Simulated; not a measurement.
Reactions of CH₇FO₃Si₂ (`CO[SiH2][Si](O)(O)F`).

Computed with an electronic-structure code on PBE0-D4/def2-TZVP structures; ΔE is electronic, products minus reactants. CBS: MP2 limit from def2 TZ/QZ plus the TZ coupled-cluster correction, frozen cores. This one scheme is used for every species, atoms too. DFT in def2-TZVPP. Open shells (•) are unrestricted, without spin–orbit coupling. Spin–orbit coupling would lower the free atoms: a little for C, F, O, Si. For Se outer-core shells are correlated without core-valence functions, so the limit isn't a true one: a few kJ/mol of doubt a bond, and 10 to 20 or more in all where bonds break to atoms. Scalar relativity is left out up to krypton. Each species was taken in one conformer, which may not be the lowest.

```tsv
reaction	PBE0-D4 (kcal/mol)	CCSD(T)/CBS(def2) (kcal/mol)
`CO[SiH2][Si](O)(O)F` + NH₃ → `N[Si](O)(O)F` + `CO[SiH3]`	-18.2	-21.1
`CO[SiH2][Si](O)(O)F` → `O[SiH](O)C[SiH](O)F`	-34.7	-37.0
`CO[SiH2][Si](O)(O)F` + HCl → `CO[SiH2]Cl` + `O[SiH](O)F`	-28.3	-31.0
`CO[SiH2][Si](O)(O)F` → C• + F• + 7 H• + 3 O• + 2 Si•	1283.9	1304.1
`CO[SiH2][Si](O)(O)F` + H–F → `O[Si](O)(F)F` + `CO[SiH3]`	-36.4	-40.2
`CO[SiH2][Si](O)(O)F` → `CO[SiH2]F` + `O[Si]O`	33.3	29.3
`CO[SiH2][Si](O)(O)F` + H₂Se → `O[Si](O)(F)[SeH]` + `CO[SiH3]`	-15.9	-17.8
`CO[SiH2][Si](O)(O)F` + `CO[SiH2]S` → `CO[SiH2]S[SiH2]OC` + `O[SiH](O)F`	-20.4	-22.3
`CO[SiH2][Si](O)(O)F` + H₂ → `CO[SiH2][SiH](O)F` + H₂O	23.7	24.5
`CO[SiH2][Si](O)(O)F` + `O[SiH2]S` → `CO[SiH2]S[SiH2]O` + `O[SiH](O)F`	-22.5	-24.4
```

Largest T1 diagnostic: 0.015, for `O[Si]O`.

Wall times of runs on species here (2 to 17 atoms): PBE0-D4/def2-TZVPP single point (21 runs), 0.05 to 5.5 s each on 2 to 4 threads, plus one NVIDIA H100 GPU for 5 of the runs; PBE0-D4/def2-TZVP vibrational analysis (16 runs), 0.15 s to 2.4 min each on 2 to 4 threads, plus one NVIDIA H100 GPU for one of the runs. They ran on various AMD EPYC, Arm Neoverse and Intel Xeon processors (where recorded). Some hosts and some GPUs were shared, and the program was a development build.
